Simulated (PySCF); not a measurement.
C3H5ClOSi, SMILES C1OC[Si@@H](C=1)Cl.

Coordinates come from a r2SCAN-D4/def2-SVP optimisation. The structure was generated by enumeration; whether it is a known compound was not checked. The values are those of a single conformer.

Two levels are set side by side: PBE/def2-TZVP (PySCF) and B3LYP/def2-TZVP (PySCF). Same geometry, gas phase. Differences are taken from unrounded values.

| quantity | PBE |
|---|---|
| orbital gap (eV) | 4.56 |
| highest occupied level (eV) | -5.93 |
| lowest empty level (eV) | -1.38 |
| dipole moment (D) | 1.56 |
| mean polarisability (bohr³) | 74.3 |

Question: These are the PBE values. What does B3LYP give? (An estimate is asked for; the answer gives what the named calculation found.)

Answer: 
```json
[
 {"quantity": "orbital gap (eV)", "B3LYP": "6.24", "PBE minus B3LYP": "-1.68"},
 {"quantity": "highest occupied level (eV)", "B3LYP": "-6.87", "PBE minus B3LYP": "0.94"},
 {"quantity": "lowest empty level (eV)", "B3LYP": "-0.63", "PBE minus B3LYP": "-0.74"},
 {"quantity": "dipole moment (D)", "B3LYP": "1.53", "PBE minus B3LYP": "0.04"},
 {"quantity": "mean polarisability (bohr³)", "B3LYP": "72.2", "PBE minus B3LYP": "2.1"}
]
```

PBE's occupied levels lie high since its potential decays too fast outside the molecule; exact exchange lowers them and widens the gap. Differences between two approximate levels are no errors against the true value.

Rough cost on one machine, each run with all the roots and properties that it gave: B3LYP against PBE within a factor of 2.
